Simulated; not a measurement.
Reaction (formal exchange of groups at the Se–Si bond): `[SeH][SiH]1C[SiH2]1` + `C=C[SiH2]O` → `O[SiH2]/C=C/[SeH]` + `C1[SiH2][SiH2]1`

Calculated with an electronic-structure code (gas phase, PBE0-D4/def2-TZVP geometries, no zero-point term in ΔE). CCSD(T)/CBS adds triple-zeta CCSD(T) − MP2 to the extrapolated MP2 energy (def2 sets, frozen cores). Functionals use def2-TZVPP. For Se outer-core shells are correlated without core-valence functions, which leaves a few kJ/mol of doubt a bond. Scalar relativity is left out up to krypton. One conformer a species, not always the lowest.

```json
{"level": "B2PLYP", "ΔE (kJ/mol)": "92.2"}
{"level": "MP2/def2-QZVPP", "ΔE (kJ/mol)": "96.8"}
```

Problem. What does CCSD(T)/CBS give? (Best estimate.)

Solution. The calculation gave: +98.6 kJ/mol. The listed levels differ from it by -6.4, -1.8 kJ/mol.

Largest T1 diagnostic among the species: 0.013.

In def2-TZVPP, CCSD(T) changes the Hartree–Fock value by −8.8 kJ/mol (the triples alone add −1.4 kJ/mol) and MP2 changes it by −8.0 kJ/mol. From PBE to PBE0 (25 % exact exchange), in def2-TZVPP and without D4, ΔE moves by +6.1 kJ/mol.

CCSD(T)/CBS has its own doubt, a few kJ/mol and more with outer-core shells, so smaller differences from it don't rank the levels.

Wall-clock times of runs on species here (9 to 11 atoms): PBE0-D4/def2-TZVPP single point (4 runs), 3 to 7 s each; CCSD(T)/def2-TZVPP single point (4 runs), 31 s to 8.7 min each. They ran on 2 to 4 threads of various AMD EPYC and Arm Neoverse processors (where recorded). Some hosts were shared, and the program was a development build.
